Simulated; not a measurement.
**Counterpoise correction, worked out**

The pair of F⁻ (SMILES [F-], atom 1) and C$_{2}$H$_{6}$O (SMILES COC, atoms 2–10), both closed shells, in one local arrangement (a lower one may exist), relaxed at PBE0-D4/def2-TZVPD:

F1  (-0.534, -0.156, -2.372)
C2  (1.173, -0.244, 0.060)
O3  (0.331, 0.591, 0.829)
C4  (-1.026, 0.347, 0.517)
H5  (1.178, -1.271, 0.469)
H6  (2.189, 0.158, 0.140)
H7  (0.826, -0.275, -0.990)
H8  (-1.373, -0.586, 0.998)
H9  (-1.608, 1.179, 0.928)
H10  (-1.156, 0.258, -0.579)
(Å)

Basis: def2-TZVPPD; cores frozen in the correlated methods.

CCSD(T) total energies in eV:

| system | geometry | basis functions | energy |
| --- | --- | --- | --- |
| pair | pair | all | -6926.79524 |
| F⁻ | as in the pair | all (partner as ghosts) | -2714.28639 |
| C$_{2}$H$_{6}$O | as in the pair | all (partner as ghosts) | -4211.87430 |
| F⁻ | as in the pair | its own | -2714.25079 |
| C$_{2}$H$_{6}$O | as in the pair | its own | -4211.86829 |
| F⁻ | free (PBE0-D4 minimum) | its own | -2714.25079 |
| C$_{2}$H$_{6}$O | free (PBE0-D4 minimum) | its own | -4211.92016 |

Work out the interaction energy with and without the counterpoise correction, the superposition error, and the binding energy from the relaxed fragments.

Without correction: -6926.79524 − (-2714.25079) − (-4211.86829) = -0.67616 eV.
With correction (each fragment in the whole basis): -6926.79524 − (-2714.28639) − (-4211.87430) = -0.63455 eV = -14.63 kcal/mol.
The superposition error is the difference, 0.04161 eV, 6 % of the uncorrected value: each fragment borrows its partner's functions.
Deformation from the free shapes: 0.00000 eV for F⁻ and 0.05187 eV for C$_{2}$H$_{6}$O.
Binding energy from relaxed fragments: -0.63455 + 0.00000 + 0.05187 = -0.58268 eV = -13.44 kcal/mol (electronic, without zero-point energy; negative means bound). For comparison, the corrected interaction energy by CCSD(T) at an estimated basis limit (MP2 extrapolated from triple and quadruple zeta, plus CCSD(T) − MP2 in triple zeta) is -0.677 eV; triple zeta with the correction binds less.

T1 diagnostic: at most 0.023.

For scale, one of the runs: CCSD(T)/def2-TZVPPD, 256 basis functions, launched by `dft run in.yaml --threads 4 --pin off --events-out ev --progress --plain --max-ram 9574MiB`. The run took 2.3 min on 4 CPU threads of an Arm Neoverse V2 (shared host), with 6.2 GiB of host memory at its peak.
